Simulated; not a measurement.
Values are calculated unless marked as measured or tabulated.
Task: Coulomb parameter of the 5f shell of the americium ion Am3+ in the model configuration [Rn] 5f5 7s1, as a second difference U = [E(n + 1) + E(n - 1) - 2 E(n)] / (1)^2 with all orbitals relaxed. "Bare": the charge of the atom changes with n. "Screened": the 7s shell takes up the change at fixed total charge, which measures U(5f,5f) + U(7s,7s) - 2 U(5f,7s). Level of theory: scalar-relativistic Kohn-Sham, LDA (Slater exchange, Perdew-Wang correlation), spin-unpolarised, spherical densities, point nucleus (a radial shooting solver on a logarithmic mesh with Libxc functionals). Estimate both.

Result: U(bare) = 15.001 eV, U(screened by 7s) = 4.215 eV, against the Slater integral F0(5f,5f) = 20.710 eV with frozen orbitals.

Timing: 5 timed runs behind this took 0.21 to 0.23 s of wall time each (median 0.22 s), on one thread (processor not recorded).
